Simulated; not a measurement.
Reactions of `NB([SiH3])CF`.

Program: an electronic-structure code. Geometries: PBE0-D4/def2-TZVP. ΔE: electronic, gas phase. CBS: MP2 limit from def2 TZ/QZ plus the TZ coupled-cluster correction, frozen cores. This one scheme is used for every species. Functionals use def2-TZVPP. For Ge, Se outer-core shells are correlated without core-valence functions, which leaves a few kJ/mol of doubt a bond. Scalar relativity is left out up to krypton. One conformer a species, not always the lowest.

| reaction | CCSD/CBS(def2) (kcal/mol) | MP2/CBS(def2) (kcal/mol) | ωB97M-V (kcal/mol) | CCSD(T)/CBS(def2) (kcal/mol) |
| --- | --- | --- | --- | --- |
| `NB([SiH3])CF` + `BC[SiH](F)Cl` → `BCB(N)[SiH3]` + `FC[SiH](F)Cl` | 8.4 | 8.2 | 8.2 | 8.1 |
| `NB([SiH3])CF` + `C[CH2][GeH2][Cl]` → `NBCF` + `C[CH2][GeH]([SiH3])[Cl]` | -8.5 | -9.2 | -8.4 | -8.4 |
| `NB([SiH3])CF` + `[NH2][AlH][SeH]` → `[SiH3][NH][AlH][SeH]` + `NBCF` | -17.5 | -18.8 | -17.4 | -17.1 |
| `NB([SiH3])CF` + `OCO` → `OCO[SiH3]` + `NBCF` | -22.5 | -23.3 | -22.2 | -21.6 |
| `NB([SiH3])CF` + `O[SiH](Cl)Cl` → `[SiH3]O[SiH](Cl)Cl` + `NBCF` | -29.8 | -30.4 | -28.8 | -28.8 |

Largest T1 diagnostic: 0.013, for `BCB(N)[SiH3]`.

Wall times of runs on species here (6 to 14 atoms): PBE0-D4/def2-TZVPP single point (13 runs), 1 to 14 s each; PBE0-D4/def2-TZVP vibrational analysis (7 runs), 73 s to 2.4 min each. They ran on 2 to 4 threads of various AMD EPYC, Arm Neoverse and Intel Xeon processors (where recorded). Some hosts were shared, so the times are rough. The program was a development build.
